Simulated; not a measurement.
One start relaxed at several levels (unnamed code in def2-TZVP with def2 ECPs; the program runs unrestricted): RhN, multiplicity 3.

```xyz
2

Rh     0.0065    -0.0072    -1.0953
N     -0.0065     0.0072     1.0953
```
Charge 0, spin multiplicity 3.

Bonds are judged by distance (1.2 times the sum of covalent radii, 1.32 for bridging hydrogen, 1.5 where pieces are held stiffly; atoms across a flat four-ring of two O, N, S or halogen bridges, and doubly bridged s-block atoms, are not joined).

The multiplicity alone is fixed; the levels may sit in different spatial states. CCSD(T) was run as well and is left out as doubtful (T1 = 0.084).

```csv
level,first stationary point,lowering from it (kcal/mol),final structure,point group,N–Rh bonds (Å),lowest mode (cm⁻¹),"rough cost (core-s, shared machine)"
PBE,minimum,0.0,same bonds,C∞v,1.638,996,70
r2SCAN,minimum,0.0,same bonds,C∞v,1.622,1029,200
B3LYP (VWN5),minimum,0.0,same bonds,C∞v,1.632,995,100
PBE0,minimum,0.0,same bonds,C∞v,?,?,90
```

**Question.** Estimate the withheld PBE0 entries.

**Answer.** 
- PBE0, N–Rh bonds (Å): 1.615
- PBE0, lowest mode (cm⁻¹): 1030

No other multiplicity that converged ends lower. Spin–orbit coupling is left out, which matters for heavy atoms.
PBE: At the end point <S²> = 2.00.
r2SCAN, B3LYP (VWN5), PBE0: At the end point <S²> = 2.01.
